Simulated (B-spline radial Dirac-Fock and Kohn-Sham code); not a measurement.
These are calculated numbers from a radial finite-basis atomic code; the model is ΔSCF Dirac-Fock with Breit, self-energy and vacuum polarisation, finite nucleus, configuration average. No correlation.

Q: An atom or ion in its tabulated ground configuration has these computed binding energies (the last is its least bound level). Which is it?

```
level  binding energy (eV)
   1s             146559.5
   2s              34615.3
2p1/2              33773.4
   3s              13756.5
   3p              12437.5
```

A: Es⁸³⁺: Z = 99 with 16 electrons, [Ne] 3s2 3p4. The hydrogen-like estimate √(E/Ry) = 103.8 for the K level lies 4.8 above Z (screening lowers it, relativity raises it); the outermost level, at 12437.5 eV, fixes the charge.

Q: Identify the element and charge state from the binding energies below (tabulated ground configuration; the least bound level is included).

```
level  binding energy (eV)
    K             146871.8
   L1              29729.0
   L2              28773.1
   M1               8744.6
   N6               1856.4
   N7               1836.0
 O2,3               1406.5
```

A: Md³⁸⁺: Z = 101 with 63 electrons, [Kr] 4d10 4f14 5s2 5p1. The hydrogen-like estimate √(E/Ry) = 103.9 for the K level lies 2.9 above Z (screening lowers it, relativity raises it); the outermost level, at 1406.5 eV, fixes the charge.
